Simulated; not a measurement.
Program: an electronic-structure code.

input.yaml

```yaml
crystal:
  periodic: [false, false, false]
  atoms:
    - { symbol: Si, position_ang: [0.011674, -0.067125, 0.026739] }
    - { symbol: "N", position_ang: [0.033503, -0.032622, 1.83319] }
    - { symbol: C, position_ang: [-1.248706, -0.290887, 2.480569] }
    - { symbol: H, position_ang: [-2.100397, 0.263842, 2.003234] }
    - { symbol: H, position_ang: [-1.537998, -1.313551, 2.452364] }
    - { symbol: H, position_ang: [-1.182689, 0.10541, 3.50839] }
    - { symbol: C, position_ang: [1.249391, 0.326769, 2.523929] }
    - { symbol: H, position_ang: [1.973431, -0.557136, 2.598749] }
    - { symbol: H, position_ang: [1.81426, 1.169143, 2.004344] }
    - { symbol: H, position_ang: [0.966761, 0.707074, 3.534393] }
    - { symbol: H, position_ang: [0.875561, 1.054983, -0.324938] }
    - { symbol: H, position_ang: [-1.475109, -0.098655, -0.197775] }
    - { symbol: H, position_ang: [0.571092, -1.356301, -0.787725] }
basis:
  gaussian: { orbitals: "6-31G" }
hamiltonian:
  xc: pbe
  dispersion: d4
md:
  timestep: 1.0
  n_steps: 25
  ensemble: nve
  temperature: 700.0
  initial_velocities: maxwell_boltzmann
  seed: 334682
  friction: 0.01
```

Command:

```bash
$ dft run input.yaml --threads 1 --pin off --max-ram 2048MiB --backend cpu --events-out ev --progress --plain --runs-dir out
```

Task: Does this input run?

Result: The program refused the input.

```
Error: invalid value for `md.friction`: only applies to ensemble: nvt_langevin or npt_langevin — drop it or switch ensemble
```

The PBE-D4/6-31G dynamics run behind this (13 atoms in its input) lasted 0.03 s of wall time on one thread of Arm Neoverse V1. The host was shared with other jobs. The program was a development build.
